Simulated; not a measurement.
All-electron atom: neutral silver in [Kr] 4d10 5s1.

All-electron calculation, scalar-relativistic Kohn-Sham, LDA (Slater exchange, VWN5 correlation), spin-polarised, spherical densities, finite nucleus; open shells are filled with parallel spins first (spin-orbit coupling, left out, can overturn this in heavy ions); Fermi nuclear charge, rms radius 4.5454 fm. Program: a radial shooting solver on a logarithmic mesh with Libxc functionals.

Energy parts (hartree):
part                        energy
total                  -5311.05075
kinetic                 5515.83374
electron-nucleus      -12842.43056
Hartree                 2159.69990
exchange-correlation    -144.15383

Orbitals (lengths in bohr, moments of r in powers of bohr; r(90%) holds 90 % of the orbital's charge):
| orbital | occ. | eigenvalue (hartree) | r(90%) | <r> | <r^2> | <1/r> |
|---|---|---|---|---|---|---|
| 1s up | 1 | -929.6727 | 0.0559 | 0.03114 | 0.001311 | 49.38 |
| 1s down | 1 | -929.6719 | 0.0559 | 0.03114 | 0.001311 | 49.38 |
| 2s down | 1 | -136.9148 | 0.209 | 0.1351 | 0.02150 | 11.22 |
| 2s up | 1 | -136.9148 | 0.209 | 0.1351 | 0.02150 | 11.22 |
| 2p up | 3 | -122.8948 | 0.192 | 0.1177 | 0.01692 | 10.84 |
| 2p down | 3 | -122.8947 | 0.192 | 0.1177 | 0.01692 | 10.84 |
| 3s up | 1 | -25.08144 | 0.544 | 0.3692 | 0.1560 | 3.938 |
| 3s down | 1 | -25.08102 | 0.544 | 0.3692 | 0.1560 | 3.938 |
| 3p up | 3 | -20.47564 | 0.554 | 0.3681 | 0.1574 | 3.754 |
| 3p down | 3 | -20.47524 | 0.554 | 0.3681 | 0.1574 | 3.754 |
| 3d up | 5 | -13.18748 | 0.548 | 0.3460 | 0.1427 | 3.529 |
| 3d down | 5 | -13.18723 | 0.548 | 0.3460 | 0.1427 | 3.529 |
| 4s up | 1 | -3.49249 | 1.33 | 0.9113 | 0.9425 | 1.518 |
| 4s down | 1 | -3.49227 | 1.33 | 0.9111 | 0.9418 | 1.518 |
| 4p up | 3 | -2.15500 | 1.48 | 1.001 | 1.151 | 1.361 |
| 4p down | 3 | -2.15414 | 1.48 | 0.9999 | 1.148 | 1.362 |
| 4d up | 5 | -0.28355 | 2.34 | 1.430 | 2.557 | 0.9645 |
| 4d down | 5 | -0.27669 | 2.30 | 1.412 | 2.480 | 0.9737 |
| 5s up | 1 | -0.18329 | 4.71 | 3.091 | 11.08 | 0.4136 |
| 5s down | 0 | -0.15879 | 4.81 | 3.129 | 11.44 | 0.4116 |
| 5p up | 0 | -0.03791 | 7.59 | 4.766 | 27.38 | 0.2692 |
| 5p down | 0 | -0.02083 | 8.92 | 5.424 | 36.60 | 0.2428 |

The highest occupied level is 5s up at -4.988 eV. The spin density at the nucleus is 17.72 e/bohr^3 (1s 0.08, 2s 0.04, 3s -0.01, 4s -0.07, 5s 17.68).

The calculation behind this took 5.1 s on one thread (processor not recorded).
